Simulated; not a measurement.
All-electron atom: Ra2+ in [Rn] 7s(up 0, down 0).

All-electron calculation, scalar-relativistic Kohn-Sham, PBE, spin-polarised, spherical densities, point nucleus. Program: a radial shooting solver on a logarithmic mesh with Libxc functionals.

Energy parts (hartree):
| part | energy |
|---|---|
| total | -24973.7381 |
| kinetic | 28896.7153 |
| electron-nucleus | -62796.9362 |
| Hartree | 9362.4579 |
| exchange-correlation | -435.9751 |

Orbitals (lengths in bohr, moments of r in powers of bohr):
\begin{tabular}{lrrrrr}
orbital & occ. & eigenvalue (hartree) & <1/r> & <r^2> & <r> \\ \hline
1s & 2 & -3831.360 & 113.8 & 0.0002957 & 0.01455 \\
2s & 2 & -704.4809 & 26.77 & 0.004446 & 0.06116 \\
2p & 6 & -593.3438 & 22.83 & 0.003896 & 0.05640 \\
3s & 2 & -175.0936 & 9.896 & 0.02850 & 0.1578 \\
3p & 6 & -143.8879 & 8.773 & 0.03012 & 0.1611 \\
3d & 10 & -115.0323 & 8.180 & 0.02502 & 0.1463 \\
4s & 2 & -43.30399 & 4.297 & 0.1333 & 0.3438 \\
4p & 6 & -33.09880 & 3.815 & 0.1543 & 0.3687 \\
4d & 10 & -22.22463 & 3.443 & 0.1700 & 0.3842 \\
4f & 14 & -10.47202 & 3.086 & 0.1772 & 0.3877 \\
5s & 2 & -9.36682 & 1.892 & 0.5979 & 0.7314 \\
5p & 6 & -6.32230 & 1.634 & 0.7650 & 0.8255 \\
5d & 10 & -2.99855 & 1.322 & 1.129 & 0.9954 \\
6s & 2 & -1.73619 & 0.7812 & 3.111 & 1.669 \\
6p & 6 & -1.05321 & 0.6207 & 4.767 & 2.060 \\
7s & 0 & -0.46275 & 0.3215 & 17.09 & 3.922 \\
\end{tabular}

The highest occupied level is 6p at -28.659 eV. The density falls to 0.001 e/bohr^3 at r = 3.92 bohr. Summed over all electrons, <r^2> = 57.79 bohr^2, which gives a Langevin (diamagnetic) susceptibility term of -45.8 x 10^-6 cm^3/mol.

Cost: the run behind this took 0.44 s of wall time on one thread (processor not recorded).
